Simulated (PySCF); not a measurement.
Two structures of CH$_{3}$BF$_{2}$O, singlet, reached by relaxing down either side of one saddle point (PBE0-D4/def2-TZVP). Energies are electronic, without zero-point energy. Program: PySCF 2.14 with density fitting (its default auxiliary sets; JK sets also for MP2 and CCSD(T)). Basis: def2-TZVPP and def2-QZVPP. Cores are frozen in the correlated methods. Extrapolation: Hartree–Fock as exp(−7.88 √X), correlation as X^−2.97. First:

B1  (-0.311, -1.135, -0.143)
H2  (0.602, -1.903, -0.022)
F3  (-0.554, -0.642, -1.385)
F4  (-1.399, -1.287, 0.628)
O5  (0.437, 0.324, 0.662)
C6  (0.620, 1.334, 0.022)
H7  (0.337, 1.388, -1.036)
H8  (1.074, 2.206, 0.509)
(Å)

Second:

B1  (-0.768, -1.082, -0.066)
H2  (1.501, 0.993, -0.470)
F3  (-1.462, -1.974, -0.748)
F4  (-0.606, -1.286, 1.237)
O5  (-0.261, -0.021, -0.705)
C6  (0.495, 0.980, -0.047)
H7  (0.022, 1.945, -0.229)
H8  (0.556, 0.801, 1.027)
(Å)

Problem. Which bonds change from the first to the second?

Solution. BHF₂ ([F][BH][F]) + CH₂O ([CH2][O]) → CH₃BF₂O ([CH3][O][B]([F])[F]); bonds formed: H2–C6; dative contacts that become bonds: B1–O5; bonds broken: B1–H2.

Problem. Give the saddle point's structure and its height above each. (An estimate is asked for; the value comes from the calculation.)

Solution. The calculation gives: 110.3 kJ/mol above the first and 317.5 kJ/mol above the second (CCSD(T) at an estimated basis limit (MP2 extrapolated from triple and quadruple zeta, plus CCSD(T) − MP2 in triple zeta)).
```csv
atom,x (Å),y (Å),z (Å)
B1,-0.0958,-0.9576,-0.0320
H2,1.0216,-0.4198,-0.2037
F3,-0.6205,-1.4774,-1.1421
F4,-0.2119,-1.6007,1.1300
O5,-1.0904,0.5485,0.2297
C6,0.0180,1.0781,0.0526
H7,0.3216,1.4587,-0.9357
H8,0.6575,1.3702,0.9012
```

T1 diagnostic: at most 0.016.

Labels in which every atom is bracketed show which atoms are joined, not bond orders.

For scale, one of the runs: CCSD(T)/def2-TZVPP, 197 basis functions, launched by `OMP_NUM_THREADS=4 python run.py`. Hardware: 4 CPU threads of an Intel Xeon, shared host. Wall time 12 min; peak host memory 3.1 GiB.
